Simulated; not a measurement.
Values are calculated unless marked as measured or tabulated.
Fe+, configuration [Ar] 3d(3/2: 4, 5/2: 2) 4p(1/2: 1, 3/2: 0) (not the ground configuration). Code: a radial shooting solver on a logarithmic mesh with Libxc functionals. Model: Dirac Kohn-Sham, relativistic LDA (MacDonald-Vosko exchange, VWN5 correlation), spin-unpolarised, spherical densities, finite nucleus; Fermi nuclear charge, rms radius 3.7377 fm.

Unscreened Slater integrals over Kohn-Sham orbitals (eV). Large and small components are both included. Empty in this configuration: 4p3/2.

integral,value
"F0(4p1/2,4p1/2)",7.4028
"F0(4p1/2,3d5/2)",9.5345
"G3(4p1/2,3d5/2)",0.79134
"F0(4p1/2,3d3/2)",9.5390
"G1(4p1/2,3d3/2)",0.98404
"F0(4p1/2,3p3/2)",9.7174
"G2(4p1/2,3p3/2)",0.44200
"F0(4p1/2,4p3/2)",7.3697
"G2(4p1/2,4p3/2)",3.8614
"F0(3d5/2,3d5/2)",23.061
"F2(3d5/2,3d5/2)",10.439
"F4(3d5/2,3d5/2)",6.4512
"F0(3d5/2,3d3/2)",23.119
"F2(3d5/2,3d3/2)",10.466
"G2(3d5/2,3d3/2)",10.459
"G4(3d5/2,3d3/2)",6.4636
"F0(3d5/2,3p3/2)",25.441
"F2(3d5/2,3p3/2)",11.824
"G1(3d5/2,3p3/2)",14.662
"G3(3d5/2,3p3/2)",8.8256
"F0(3d5/2,4p3/2)",9.4554
"F2(3d5/2,4p3/2)",2.0699
"G1(3d5/2,4p3/2)",0.96459
"G3(3d5/2,4p3/2)",0.77049
"F0(3d3/2,3d3/2)",23.176
"F2(3d3/2,3d3/2)",10.494
"F0(3d3/2,3p3/2)",25.511
"F2(3d3/2,3p3/2)",11.861
"G1(3d3/2,3p3/2)",14.703
"G3(3d3/2,3p3/2)",8.8516
"F0(3d3/2,4p3/2)",9.4598
"F2(3d3/2,4p3/2)",2.0596
"G1(3d3/2,4p3/2)",0.95273
"G3(3d3/2,4p3/2)",0.76280
"F0(3p3/2,3p3/2)",28.538
"F2(3p3/2,3p3/2)",14.222
"F0(3p3/2,4p3/2)",9.6349
"F2(3p3/2,4p3/2)",1.5830
"G0(3p3/2,4p3/2)",0.38880
"G2(3p3/2,4p3/2)",0.43942
"F0(4p3/2,4p3/2)",7.3373
"F2(4p3/2,4p3/2)",3.8464

Timing: the run behind this needed 0.07 s on one thread (processor not recorded).
